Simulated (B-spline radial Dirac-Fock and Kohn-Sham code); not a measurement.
**Electron momentum distribution of Fm⁸⁴⁺: Compton profiles**

System: Fm⁸⁴⁺, configuration [Ne] 3s2 3p4.

Input of the calculation (task.json; shells as n, l, electrons):

```json
{"items": [{
  "Z": 100,
  "q": 84,
  "cfg": [[1, 0, 2], [2, 0, 2], [2, 1, 6], [3, 0, 2], [3, 1, 4]],
  "A": 257,
  "rrms": 5.8852,
  "do": ["scatter"],
  "s": [0.0, 0.05, 0.07, 0.09, 0.11, 0.13, 0.17, 0.21, 0.26, 0.33, 0.42, 0.52, 0.65, 0.82, 1.03, 1.29, 1.62, 2.03, 2.55, 3.2, 4.01, 5.04, 6.32],
  "pz": [0, 0.1, 0.2, 0.3, 0.4, 0.5, 0.6, 0.8, 1.0, 1.2, 1.4, 1.6, 1.8, 2.0, 2.5, 3.0, 4.0, 5.0, 7.0, 10.0, 15.0, 20.0, 30.0, 40.0, 60.0, 100.0],
  "hv_scatter": [1000, 5000, 8047.8, 17479.3, 30000, 50000, 500000, 1000000]
}]}
```

Run with: `python xray_run.py task.json out`

Calculated with a radial atomic solver, using the impulse approximation on relativistic Hartree-Fock (Dirac-Fock) wave functions, averaged over the configuration. pz is in atomic units of momentum; subshell profiles are per electron, for a selection of subshells; open shells are spread over both j values by their weights.

```csv
pz,J total,J 2p1/2,J 3p1/2,J 3p3/2
0,0.3481,0.0110,0.0275,0.0307
0.8,0.3473,0.0110,0.0275,0.0307
1,0.3469,0.0110,0.0275,0.0307
1.2,0.3464,0.0110,0.0275,0.0307
1.4,0.3458,0.0110,0.0275,0.0307
1.6,0.3451,0.0110,0.0275,0.0307
1.8,0.3444,0.0110,0.0275,0.0307
2,0.3435,0.0110,0.0275,0.0307
2.5,0.3409,0.0110,0.0275,0.0307
3,0.3378,0.0110,0.0274,0.0306
4,0.3300,0.0110,0.0273,0.0304
5,0.3203,0.0110,0.0271,0.0300
7,0.2958,0.0110,0.0261,0.0284
10,0.2514,0.0109,0.0230,0.0238
15,0.1791,0.0106,0.0149,0.0130
20,0.1293,0.00997,0.00725,0.00522
30,0.07908,0.00790,0.00150,0.00169
40,0.05017,0.00553,0.00116,0.00156
60,0.02067,0.00226,0.000745,0.000590
100,0.005683,0.000390,0.000138,5.30e-05
```

J(0) = 0.3481. The 3s1/2 subshell gives the largest part, 27 %.

Mean momentum ⟨p⟩ by subshell (a.u.): 1s1/2 132, 2s1/2 47.4, 2p1/2 60.7, 2p3/2 46.2, 3s1/2 24.9, 3p1/2 29.3, 3p3/2 25.1.
